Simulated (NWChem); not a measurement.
```tsv
	SMILES	formula	geometry optimised at
A	[O]([SiH3])[Zn][NH2]	ZnSiNH5O	PBE0/def2-SVP
B	[NH2][Be][O][SiH3]	BeSiNH5O	PBE0/def2-SVP
C	[CH3][Zn][Br]	CH3BrZn	PBE0/def2-SVP
D	C[Te]Br	CH3BrTe	PBE0/def2-SVP
```

Question: Rank by vertical ionisation energy (ΔSCF), lowest first, as NWChem gives it at CAM-B3LYP/def2-SVP; def2 core potentials past Kr. Flexible species stand in one conformer each, which need not be the lowest.

Answer: D (8.33 eV), A (9.42 eV), B (9.62 eV), C (10.55 eV)
